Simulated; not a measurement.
**Reading a saddle point**

A first-order saddle point of C2H10OSi, singlet, PBE0-D4/def2-TZVP, with one imaginary mode of 1341i cm⁻¹:

```json
{"atom": "Si1", "x (Å)": "-0.6795", "y (Å)": "0.7789", "z (Å)": "1.0188"}
{"atom": "C2", "x (Å)": "-0.1630", "y (Å)": "-0.7997", "z (Å)": "-0.4265"}
{"atom": "C3", "x (Å)": "0.4489", "y (Å)": "-0.2171", "z (Å)": "-1.6894"}
{"atom": "H4", "x (Å)": "-1.2506", "y (Å)": "1.4187", "z (Å)": "-0.2142"}
{"atom": "H5", "x (Å)": "-0.1699", "y (Å)": "2.0294", "z (Å)": "1.6803"}
{"atom": "H6", "x (Å)": "-1.8167", "y (Å)": "0.1981", "z (Å)": "1.7661"}
{"atom": "H7", "x (Å)": "0.5439", "y (Å)": "-0.5937", "z (Å)": "0.7878"}
{"atom": "O8", "x (Å)": "0.7145", "y (Å)": "-0.1753", "z (Å)": "1.8831"}
{"atom": "H9", "x (Å)": "0.2635", "y (Å)": "-1.8010", "z (Å)": "-0.2408"}
{"atom": "H10", "x (Å)": "-1.2319", "y (Å)": "-1.0005", "z (Å)": "-0.5449"}
{"atom": "H11", "x (Å)": "-0.0058", "y (Å)": "0.7449", "z (Å)": "-1.9389"}
{"atom": "H12", "x (Å)": "1.5243", "y (Å)": "-0.0520", "z (Å)": "-1.5749"}
{"atom": "H13", "x (Å)": "0.3142", "y (Å)": "-0.8763", "z (Å)": "-2.5510"}
{"atom": "H14", "x (Å)": "1.5081", "y (Å)": "0.3458", "z (Å)": "2.0445"}
```

Program: an electronic-structure code. Basis: def2-TZVPP and def2-QZVPP. Cores are frozen in the correlated methods. Extrapolation: Hartree–Fock as exp(−7.88 √X), correlation as X^−2.97.

(1) Which contacts change along the imaginary mode, and what lies on either side? (Judge from chemistry; the calculation decides.)

(2) Which side is lower, and how far does the saddle lie above each? (An estimate is asked for; the value comes from the calculation.)

T1 diagnostic: at most 0.011.

## Answers

(1) The calculation gives: The step is C₂H₈Si (CC[SiH3]) + H₂O → SiH₄O ([OH][SiH3]) + C₂H₆ (CC), with the molecules in contact on both sides. Shortening one way: Si1–O8, C2–H7; lengthening the same way: Si1–C2, H7–O8.
```tsv
pair	one side (Å)	saddle (Å)	other side (Å)
Si1–O8	3.37	1.90	1.65
C2–H7	3.76	1.42	1.09
Si1–C2	1.87	2.20	4.17
H7–O8	0.96	1.18	2.95
```

(2) The calculation gives: The side with Si1–O8, C2–H7 short is lower by 0.944 eV; the saddle lies 3.123 eV above it and 2.179 eV above the other (CCSD(T) at an estimated basis limit (MP2 extrapolated from triple and quadruple zeta, plus CCSD(T) − MP2 in triple zeta); electronic energies).

Labels in which every atom is bracketed show which atoms are joined, not bond orders.

For scale, one of the runs: CCSD(T)/def2-TZVPP, 275 basis functions, launched by `dft run in.yaml --threads 8 --pin off --events-out ev --progress --plain --max-ram 19148MiB`. The run took 100 s on 8 CPU threads of an Arm Neoverse V1 (shared host), with 7.6 GiB of host memory at its peak.
